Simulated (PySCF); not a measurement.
## A survey of $^{29}$Si NMR shifts

[PySCF 2.14: structure optimised with GFN2-xTB; PBE0/pcSseg-1 with gauge-including orbitals; one averaged value for each set of equivalent atoms; one conformer; in vacuum; non-relativistic Hamiltonian]

Shieldings were converted by a linear fit to measured shifts: $^{29}$Si (scatter 8.9 ppm rms, 25.8 ppm with the 6 outliers that the fit left out vs TMS, solution or neat liquid). Occasional misses reach two or three times the rms, and more in compound classes unlike the fitted ones.

Give the $^{29}$Si shifts of `C=C(C)/C=C\N([SiH3])[SiH2]F`, `C[Si@@H]1CC[SiH2]O1`, `CCCC1=C[SiH2][C@H]1Cl`, `C[C@]([SiH3])(CF)C(=S)CF`, `[SiH3]S[C@@H]1CCCCO1`, `C[C@H](C[SiH3])CC(F)(F)F`, `O=C1[SiH2][SiH2][SiH2][C@H]1F`.

Results:


| compound | environment | δ (ppm) |
| --- | --- | --- |
| [CH2:1]=[C:2]([CH3:3])/[CH:4]=[CH:5]\[N:6]([SiH3:7])[SiH2:8][F:9] | Si8: silicon bonded to F, N, 2 H | -23.4 |
| [CH2:1]=[C:2]([CH3:3])/[CH:4]=[CH:5]\[N:6]([SiH3:7])[SiH2:8][F:9] | Si7: silicon bonded to N, 3 H | -52.1 |
| [CH3:1][Si@@H:2]1[CH2:3][CH2:4][SiH2:5][O:6]1 | Si2: silicon bonded to 2 C, O, H, in a 5-membered ring | 5.6 |
| [CH3:1][Si@@H:2]1[CH2:3][CH2:4][SiH2:5][O:6]1 | Si5: silicon bonded to C, O, 2 H, in a 5-membered ring | -11.4 |
| CCCC1=C[SiH2][C@H]1Cl | silicon bonded to 2 C, 2 H, in a 4-membered ring | -34.5 |
| C[C@]([SiH3])(CF)C(=S)CF | silicon bonded to C, 3 H | -39.7 |
| [SiH3]S[C@@H]1CCCCO1 | silicon bonded to S, 3 H | -63.6 |
| C[C@H](C[SiH3])CC(F)(F)F | silicon bonded to C, 3 H | -66.5 |
| [O:1]=[C:2]1[SiH2:3][SiH2:4][SiH2:5][C@H:6]1[F:7] | Si5: silicon bonded to C, Si, 2 H, in a 5-membered ring | -74.5 |
| [O:1]=[C:2]1[SiH2:3][SiH2:4][SiH2:5][C@H:6]1[F:7] | Si3: silicon bonded to C, Si, 2 H, in a 5-membered ring | -91.6 |
| [O:1]=[C:2]1[SiH2:3][SiH2:4][SiH2:5][C@H:6]1[F:7] | Si4: silicon bonded to 2 Si, 2 H, in a 5-membered ring | -106.8 |

Time and hardware: 7 timed runs behind this (PBE0/pcSseg-1 NMR shielding; inputs of 14 to 21 atoms) needed 26 s to 2.5 min of wall time each (median 57 s), on one thread of various AMD EPYC and Arm Neoverse processors (where recorded). Some hosts were shared with other jobs, which can slow a run.
